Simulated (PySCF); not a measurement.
Compound: C₃H₂BrNO.
InChI=1S/C3H2BrNO/c4-3-1-2-5-6-3/h1-2H

The calculation used PBE0-D3(BJ)/def2-SVP geometry optimisation, gas phase (PySCF 2.14.0).

Take the most abundant isotopes and a rigid rotor. 

(1) What are A, B and C (MHz)?

(2) What kind of rotor is it?

(3) What does the inertial defect say?

(4) Give the coordinates in the principal-axis frame, origin at the centre of mass.

(5) Which types of transition are allowed, and where do some lines up to J = 2 fall?

(6) Estimate the classical rotational partition function at 25 K, 298.15 K and 500 K.

## Answers

(1) Ia = 51.47, Ib = 374.75, Ic = 426.22 u·Å²; 505379 MHz·u·Å²/I gives A = 9820, B = 1349, C = 1186 MHz.

(2) A near-prolate asymmetric top; Ray's κ = -0.962.

(3) Planar: Δ = Ic − Ia − Ib = 0.00 u·Å². For a rigid frame Δ = −2 Σ m c², so it vanishes when all atoms lie in the ab plane; here none is more than 0.01 Å from it.

(4) The sense of each axis is arbitrary; atoms in the order of the calculation.
| atom | mass (u) | a (Å) | b (Å) | c (Å) |
| --- | --- | --- | --- | --- |
| Br1 | 78.918 | 1.387 | -0.001 | 0.000 |
| C2 | 12.000 | -0.453 | 0.128 | 0.000 |
| C3 | 12.000 | -1.291 | 1.204 | 0.000 |
| C4 | 12.000 | -2.568 | 0.584 | 0.000 |
| N5 | 14.003 | -2.483 | -0.721 | 0.000 |
| O6 | 15.995 | -1.147 | -1.008 | 0.000 |
| H7 | 1.008 | -1.033 | 2.258 | 0.001 |
| H8 | 1.008 | -3.553 | 1.051 | 0.000 |

(5) The dipole components are |μa| = 0.55 D, |μb| = 2.67 D, |μc| = 0.00 D; the mirror of this Cs structure is the ab plane, so μc vanishes by symmetry and there are no c-type lines. The squared components, which scale the intensities, stand as 0.04 : 1.00 (a : b). Some lines, for components of 0.1 D or more:

```tsv
type	branch	J(Ka,Kc)	MHz	lower level (cm⁻¹)
a	Q	2(1,1) ← 2(1,2)	489	0.531
a	R	1(0,1) ← 0(0,0)	2534	0.000
a	R	2(1,2) ← 1(1,1)	4906	0.367
a	R	2(0,2) ← 1(0,1)	5066	0.085
a	R	2(1,1) ← 1(1,0)	5231	0.373
b	Q	1(1,0) ← 1(0,1)	8634	0.085
b	Q	2(1,1) ← 2(0,2)	8799	0.254
b	R	1(1,1) ← 0(0,0)	11005	0.000
b	R	2(1,2) ← 1(0,1)	13377	0.085
b	Q	2(2,0) ← 2(1,1)	25415	0.547
b	Q	2(2,1) ← 2(1,2)	25902	0.531
b	R	2(2,1) ← 1(1,0)	30644	0.373
b	R	2(2,0) ← 1(1,1)	30810	0.367
```

(6) Point group Cs, symmetry number σ = 1; q = (√π/σ)·√((kT/h)³/(ABC)), k/h = 20836.6 MHz/K: 5320 at 25 K, 219000 at 298.15 K, 476000 at 500 K.

No PBE0-D3(BJ)/def2-SVP frequencies stand behind this structure, so it isn't proved a minimum. Constants of a rigid frame at the computed geometry: no zero-point averaging, no centrifugal distortion. Quadrupole hyperfine structure (14N, 79Br) is left out.

The run took 51 s of wall time on an Arm Neoverse V1 with one thread, shared host with 32 logical CPUs at a one-minute load of 15, and the process peaked at 0.46 GiB of memory. That covers the optimisation of the geometry.
